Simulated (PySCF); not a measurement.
Job file and geometry (Å, from GFN2-xTB) of an NMR shielding run on `CCC1=COC=C[C@@H]1BCl`, C7H10BClO, PySCF, GIAO PBE0/pcSseg-1 NMR shielding, non-relativistic, gas phase; density fitting, a coarse starting grid and PySCF grid level 2 are the driver's defaults:

```
$ OMP_NUM_THREADS=1 python probes_run.py task.json out

{"job": {"kind": "nmr", "xc": "PBE0", "basis": "pcSseg-1"}, "charge": 0, "multiplicity": 1}
C      2.267304     0.698399    -0.606414
C      1.741536    -0.558896     0.086471
C      0.249264    -0.659585    -0.015591
C     -0.345285    -1.564860    -0.779785
O     -1.703057    -1.748781    -0.886525
C     -2.445921    -1.104008     0.053015
C     -1.985970    -0.166184     0.868316
C     -0.560368     0.349678     0.770910
B     -0.751937     1.764342     0.063325
Cl    -1.011428     3.148001     1.004909
H      1.994390     0.689313    -1.658678
H      3.350550     0.748534    -0.526807
H      1.845021     1.592785    -0.151952
H      2.028185    -0.528953     1.141192
H      2.200381    -1.440184    -0.364625
H      0.187003    -2.287817    -1.379309
H     -3.456955    -1.482775     0.082666
H     -2.627956     0.269722     1.615008
H     -0.146486     0.435305     1.784029
H     -0.833420     1.856643    -1.103191
```

Question: Write the output of this run.

Answer: 
```
coarse grid: 17600 points
cycle   1  E = -832.2399867408  dE =  1.556e+00  |g| = 5.219e-01  |ddm| = 4.161e+00
cycle   2  E = -832.2248461216  dE =  1.514e-02  |g| = 6.121e-01  |ddm| = 9.758e-01
cycle   3  E = -832.3001041793  dE = -7.526e-02  |g| = 8.624e-02  |ddm| = 5.302e-01
cycle   4  E = -832.3013374824  dE = -1.233e-03  |g| = 3.134e-02  |ddm| = 8.178e-02
cycle   5  E = -832.3015480515  dE = -2.106e-04  |g| = 6.848e-03  |ddm| = 3.167e-02
cycle   6  E = -832.3015577274  dE = -9.676e-06  |g| = 2.620e-03  |ddm| = 8.024e-03
final grid: 166344 points
cycle   7  E = -832.3700557988  dE = -4.669e-05  |g| = 1.284e-02  |ddm| = 3.928e-02
cycle   8  E = -832.3699975424  dE =  5.826e-05  |g| = 2.108e-02  |ddm| = 2.661e-02
cycle   9  E = -832.3700879356  dE = -9.039e-05  |g| = 3.218e-03  |ddm| = 1.898e-02
cycle  10  E = -832.3700904757  dE = -2.540e-06  |g| = 4.845e-04  |ddm| = 3.416e-03
cycle  11  E = -832.3700905200  dE = -4.432e-08  |g| = 2.123e-04  |ddm| = 5.715e-04
cycle  12  E = -832.3700905308  dE = -1.082e-08  |g| = 3.800e-05  |ddm| = 2.250e-04
cycle  13  E = -832.3700905311  dE = -2.910e-10  |g| = 1.427e-05  |ddm| = 5.299e-05
converged SCF energy = -832.3700905311

GIAO shielding tensors (ppm)
atom      isotropic    diamagn.    paramagn.     s11        s22        s33       span
  0 C      171.512     248.515     -77.003    155.477    173.941    185.117     29.639
  1 C      155.159     244.637     -89.478    142.702    150.677    172.098     29.396
  2 C       61.154     264.219    -203.065    -33.438     61.168    155.731    189.169
  3 C       46.611     250.215    -203.605    -41.866     81.751     99.948    141.814
  4 O      165.536     396.088    -230.552     51.365    123.148    322.096    270.731
  5 C       35.048     248.574    -213.526    -70.855     64.607    111.390    182.245
  6 C       88.003     258.493    -170.489      0.318    104.849    158.843    158.526
  7 C      142.826     246.754    -103.927    121.153    136.194    171.133     49.981
  8 B       38.375     193.273    -154.899     -7.802     18.375    104.551    112.353
  9 Cl     698.034    1148.537    -450.504    429.373    634.349   1030.379    601.006
 10 H       31.102      30.408       0.695     27.670     28.848     36.790      9.120
 11 H       30.534      27.987       2.546     26.161     27.544     37.897     11.736
 12 H       30.921      30.916       0.005     25.540     31.496     35.728     10.188
 13 H       30.045      30.502      -0.457     26.092     28.333     35.709      9.616
 14 H       29.597      31.097      -1.500     24.845     28.908     35.037     10.193
 15 H       25.390      32.135      -6.745     22.197     25.231     28.741      6.544
 16 H       25.143      28.104      -2.962     22.421     24.851     28.157      5.736
 17 H       27.429      30.899      -3.470     23.875     28.533     29.879      6.003
 18 H       29.162      32.608      -3.447     26.515     29.061     31.909      5.394
 19 H       25.291      30.065      -4.774     23.409     25.170     27.294      3.884
```

Size and cost of the density-fitted run: 227 basis functions, 65 s wall time on 1 thread of an Arm Neoverse V2, shared host; peak memory 1.1 GiB.
